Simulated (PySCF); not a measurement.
Molecule: `CC(C)(C)[O][GaH2]`, C4H11GaO.

Cartesian coordinates in Å; atom numbers follow the order of the lines, from 1:
```xyz
17

C    -1.0146    0.3879   -1.1696
C    -0.3166    0.0659    0.1506
C    -1.2655    0.3087    1.3232
C     0.1584   -1.3841    0.1535
O     0.7534    0.9794    0.2861
Ga    2.5153    0.8025    0.4874
H    -1.9014   -0.2462   -1.3224
H    -0.3244    0.2299   -2.0124
H    -1.3286    1.4418   -1.1789
H    -2.1599   -0.3296    1.2569
H    -0.7556    0.0948    2.2752
H    -1.5833    1.3614    1.3358
H    -0.6925   -2.0737    0.0474
H     0.8535   -1.5753   -0.6795
H     0.6762   -1.6298    1.0942
H     3.2093    2.1952    0.5842
H     3.1677   -0.6178    0.5511
```

Geometry PBE0-D3(BJ)/def2-SVP throughout; GIAO in PySCF 2.14, gas phase, one conformer, non-relativistic; equivalent atoms averaged; functional PBE0.

For orientation, pcSseg-1 gives these shifts δ (against TMS, H2O, GaH4- at the same level): C2 73.5, C1/C3/C4 35.5, O5 223.5, Ga6 354.6, H7/H8/H9/H10/H11/H12/H13/H14/H15 1.31, H16/H17 5.44 ppm.

A run gave: C2 72.9, C1/C3/C4 35.4, O5 220.5, Ga6 310.9, H7/H8/H9/H10/H11/H12/H13/H14/H15 1.26, H16/H17 5.69 ppm (shifts δ (against TMS, H2O, GaH4- at the same level)).

Which basis set was used in that run?
A. aug-cc-pVDZ
B. STO-3G
C. 6-31G*
D. cc-pVDZ

## Answers

D. O5 tells them apart best: cc-pVDZ gives 220.5, aug-cc-pVDZ gives 209.2, 6-31G* gives 202.4, STO-3G gives 3932.6 ppm.

Wall-clock times with 17 atoms in the input: PBE0/STO-3G NMR shielding, 6.1 s; PBE0/6-31G* NMR shielding, 14 s; PBE0/cc-pVDZ NMR shielding, 18 s; PBE0/pcSseg-1 NMR shielding, 26 s; PBE0/aug-cc-pVDZ NMR shielding, 44 s. They ran on one thread (processor not recorded). The times give a sense of scale, and aren't a controlled comparison.
